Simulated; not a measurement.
Values are calculated unless marked as measured or tabulated.
Mean orbital radii <r> (bohr) of neutral dubnium, [Rn] 5f14 6d3 7s2, at several levels of relativity; Dirac values are averaged over j with weights 2j + 1. Spin-unpolarised spherical Kohn-Sham, PBEsol, point nucleus unless stated (finite: rms radius 5.9599 fm), a radial shooting solver on a logarithmic mesh with Libxc functionals. A level marked "c x" has the speed of light scaled by that factor and shares open shells by 2j + 1; other Dirac levels either fill j = l - 1/2 first or share by 2j + 1.

shell	non-rel.	scalar-rel., finite nucleus	Dirac, 2j+1 shares	Dirac, low j first	change of magnitude, last against first (%)
4p	0.3054	0.2836	0.2802	0.2802	-8.24
4d	0.2974	0.2928	0.2930	0.2930	-1.49
4f	0.2770	0.2806	0.2812	0.2812	+1.54
5s	0.6137	0.5154	0.5149	0.5149	-16.09
5p	0.6321	0.5894	0.5840	0.5840	-7.61
5d	0.6797	0.6746	0.6764	0.6764	-0.49
6s	1.367	1.110	1.111	1.111	-18.70
5f	0.8473	0.8996	0.9047	0.9057	+6.90
6p	1.522	1.414	1.402	1.405	-7.73
6d	2.298	2.552	2.567	2.637	+14.74
7s	3.924	3.118	3.112	3.145	-19.86
7p (empty)	5.243	5.222	5.149	5.266	+0.43

Run times: 4 timed runs behind this took 0.15 to 0.23 s of wall time each, on one thread (processor not recorded).
